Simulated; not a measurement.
Problem. All-electron atom: the radium ion Ra8+ in [Hg] (the NIST ground configuration). Method: Dirac Kohn-Sham, PBE, spin-unpolarised, spherical densities, finite nucleus; Fermi nuclear charge, rms radius 5.7211 fm; computed with a radial shooting solver on a logarithmic mesh with Libxc functionals.

Spin-orbit splittings of the eigenvalues, e(l+1/2) - e(l-1/2), with zeta = 2 splitting/(2l+1) and mean radii in bohr:

| shell | occ. | splitting (eV) | zeta (eV) | <r> j=l-1/2 | <r> j=l+1/2 |
|---|---|---|---|---|---|
| 2p | 6 | 3075 | 2050 | 0.04921 | 0.05890 |
| 3p | 6 | 700.0 | 466.7 | 0.1480 | 0.1655 |
| 3d | 10 | 145.2 | 58.08 | 0.1431 | 0.1484 |
| 4p | 6 | 178.3 | 118.8 | 0.3429 | 0.3784 |
| 4d | 10 | ? | ? | 0.3777 | 0.3886 |
| 4f | 14 | 8.248 | 2.356 | 0.3846 | 0.3902 |
| 5p | 6 | 39.47 | 26.31 | 0.7653 | 0.8440 |
| 5d | 10 | 5.787 | 2.315 | 0.9590 | 0.9861 |

Estimate the 4d splitting.

Solution. 33.14 eV (zeta = 13.25 eV).

Time and hardware: the run behind this needed 0.23 s (wall time) on one thread (processor not recorded).
